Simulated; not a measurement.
Charge is removed step by step from the 4p down level of the molybdenum ion Mo2+, starting from [Ar] 3d10 4s2 4p(up 3, down 3) 4d4. Method: scalar-relativistic Kohn-Sham, PBE, spin-polarised, spherical densities, finite nucleus; open shells are filled with parallel spins first (spin-orbit coupling, left out, can overturn this in heavy ions); Fermi nuclear charge, rms radius 4.4091 fm; computed with a radial shooting solver on a logarithmic mesh with Libxc functionals. At the starting occupation the eigenvalue is -54.943 eV. Estimate the energy to remove one whole electron from this level, the eigenvalue at the end, and how far E(n) bends from a straight line.

Answer. Delta-SCF 61.760 eV; final eigenvalue -68.826 eV; the deviation from the straight line is -1.737 eV at 0.5 electron removed, the largest on the grid computed. Slater's transition state (half an electron removed) gives 61.731 eV. Integrating minus the eigenvalue over the occupation (Janak's theorem) gives 61.782 eV. In this scalar-relativistic scheme the density is built from large components alone, so the theorem holds only approximately. The mean slope of the eigenvalue, de/dn, is 13.9 eV per electron.

Timing: 9 timed runs behind this needed 0.22 to 0.23 s of wall time each (median 0.23 s), on one thread (processor not recorded).
